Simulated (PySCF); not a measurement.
Method: PySCF 2.14.0 with TPSSh-D3(BJ)/def2-TZVP // r2SCAN-D4/def2-SVP. Isolated molecules, 0 K electronic values unless said otherwise. One relaxed conformer stands for a flexible species; it need not be the lowest. 

Reference species: [Zr(OCH3)3(Br)] (neutral, multiplicity 1).

```yaml
coordination_number: 4
HOMO–LUMO gap: 6.44 eV
```

Changed species: [Zr(OCH3)2(Br)2] (2 of 4 OCH3 replaced by Br; the reference has 1 of 4 OCH3 replaced by Br).

**Question.** Give the shifts of the coordination number and HOMO–LUMO gap.

**Answer.** the coordination number is nearly the same; the HOMO–LUMO gap falls by 0.74 eV, to 5.70 eV.
